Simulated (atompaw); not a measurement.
# Pseudopotential generation for Tl: PAW (atompaw), PBE, scalar-relativistic.

atompaw 4.2.0.5 was run on this input:

```
Tl 81
GGA-PBE scalarrelativistic loggrid 2001 logderivrange -3 5 201
6 6 5 4 0 0
6 1 1
0 0 0
c
c
c
c
c
v
c
c
c
c
v
c
c
v
c
2
3.00 2.55 2.25 1.75
y
0.8
n
y
0.3
n
y
-0.35
n
custom rrkj vanderbiltortho besselshape
3 0 troulliermartins
2.20
3.00
3.00
3.00
3.00
3.00
PWSCFOUT
UPFDX 0.0125d0 UPFXMIN -7.d0 UPFZMESH 81.d0
END
```

Command:

```bash
atompaw < Tl.input > Tl.log
```

Resulting log (summary file):

```
[... start of the log left out ...]
   Valence                  :     -836.60302352145288

 PAW parameters:
       lmax =            2
         rc =    3.0078175870715467
        irc =         1524
   rc_shape =    2.5501157909759300
    rc_vloc =    2.2531543811121026
    rc_core =    1.7589450054096931
   Vloc: Norm-conserving Troullier-Martins with l= 3;e=   0.0000E+00
   Projector type: RRKJ pseudization + Vanderbilt ortho.
   Bessel compensation charge shape zeroed at   2.5501E+00

 Number of basis functions     6
 No.   n  nodes  l      Energy         Cp coeff         Occ
  1    6    5    0   -0.7016360E+00  0.3923717E+03  0.2000000E+01
  2  999    6    0    0.8000000E+00  0.2372349E+02  0.0000000E+00
  3    6    4    1   -0.1742240E+00  0.6128700E+03  0.1000000E+01
  4  999    5    1    0.3000000E+00  0.6829380E+02  0.0000000E+00
  5    5    2    2   -0.1138192E+01 -0.4066933E+01  0.1000000E+02
  6  999    3    2   -0.3500000E+00 -0.2358254E+00  0.0000000E+00

 Eigenvalues of overlap operator (in the basis of projectors):
    1       -7.76893583E+00
    2        1.02175574E-03
    3        2.77832110E-01
    4        1.49972971E+02
    5        1.99916354E+02
    6        3.85163732E+06

The overlap operator has at least one negative eigenvalue!
It might be not positive definite...
Program is stopping.
This probably means that your projectors are too similar
or that your PAW basis is incomplete.
Advice: try to change your input parameters (f.i. : reference energies).
```

The run stopped because the overlap operator built from these waves and projectors is not positive definite.

The run took about 21 s on one core of a shared server CPU.
